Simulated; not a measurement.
`C[SiH](S)O[SiH3]` and `CO[SiH](C)S` differ in one atom or group.

PBE0-D4/def2-TZVP geometries, multiplicity 1. Each molecule was computed in one conformer, which needn't be the lowest.

```
                             property  `C[SiH](S)O[SiH3]`
    LUMO energy (PBE/def2-TZVPP) / eV               -0.74
HOMO–LUMO gap (B3LYP/def2-TZVPP) / eV                7.21
  HOMO–LUMO gap (PBE/def2-TZVPP) / eV                5.61
   HOMO energy (PBE0/def2-TZVPP) / eV               -7.59
  HOMO energy (B3LYP/def2-TZVPP) / eV               -7.33
HOMO energy (ωB97M-V/def2-TZVPP) / eV               -9.81
```

Problem. What does the change do to each property? (Estimate.)

Solution. The program gave:
| property | `CO[SiH](C)S` | shift |
| --- | --- | --- |
| LUMO energy (PBE/def2-TZVPP) / eV | -0.50 | 0.24 |
| HOMO–LUMO gap (B3LYP/def2-TZVPP) / eV | 7.32 | 0.11 |
| HOMO–LUMO gap (PBE/def2-TZVPP) / eV | 5.71 | 0.10 |
| HOMO energy (PBE0/def2-TZVPP) / eV | -7.46 | 0.13 |
| HOMO energy (B3LYP/def2-TZVPP) / eV | -7.20 | 0.13 |
| HOMO energy (ωB97M-V/def2-TZVPP) / eV | -9.69 | 0.12 |

With PBE0 the HOMO rises by 0.13 eV and the LUMO rises by 0.30 eV, so the gap widens by about 0.17 eV. PBE moves the HOMO by 0.14 eV and ωB97M-V by 0.12 eV.

B3LYP here is the variant with VWN-RPA as its local correlation; programs differ in this.

Positive LUMOs are unbound, so they and the gaps depend on the basis.

Wall times of runs on species here (13 atoms): PBE0-D4/def2-TZVPP single point (2 runs), 6.5 to 8 s each on 2 to 4 threads, plus one NVIDIA H100 GPU for one of the runs; PBE0-D4/def2-TZVP relaxation (2 runs), 67 s to 6.5 min each on 2 to 4 threads, plus one NVIDIA H100 GPU for one of the runs. They ran on AMD EPYC 7R13 or Arm Neoverse V1. The hosts and some GPUs were shared, so the times are rough. The program was a development build.
